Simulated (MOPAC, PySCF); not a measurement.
C3H7N, SMILES `C/C=C/N`, neutral singlet in the gas phase. 

Cartesian coordinates (Å):
```xyz
11

C     -1.7060    -0.0858     0.1564
C     -0.2464    -0.3252     0.3447
C      0.7054     0.3550    -0.2920
N      2.0752     0.2539    -0.0863
H     -2.2265    -0.9891    -0.1793
H     -1.8836     0.6951    -0.5871
H     -2.1914     0.2287     1.0868
H      0.0453    -1.0920     1.0608
H      0.4275     1.1252    -1.0081
H      2.6373     0.4069    -0.9080
H      2.3655    -0.5744     0.4109
```
Charge 0, multiplicity 1.

All levels are single points at this geometry (PBE0-D4/def2-TZVP); Pople sets use spherical d functions. Orbital energies aren't observables, and empty levels follow the basis.

M06-2X/6-31G* in PySCF gives gap (eV) = 9.38.

Task: Estimate the gap (eV) from each of these levels: B3LYP-D3(BJ)/def2-TZVP in PySCF; PBE0-D4/def2-TZVP in PySCF; BP86/6-31G* in PySCF; SVWN5/6-31G* in PySCF; PM7 in MOPAC.

Result: 
| level | gap (eV) |
|---|---|
| B3LYP-D3(BJ)/def2-TZVP in PySCF | 6.36 |
| PBE0-D4/def2-TZVP in PySCF | 6.88 |
| BP86/6-31G* in PySCF | 5.01 |
| SVWN5/6-31G* in PySCF | 4.95 |
| PM7 in MOPAC | 9.90 |
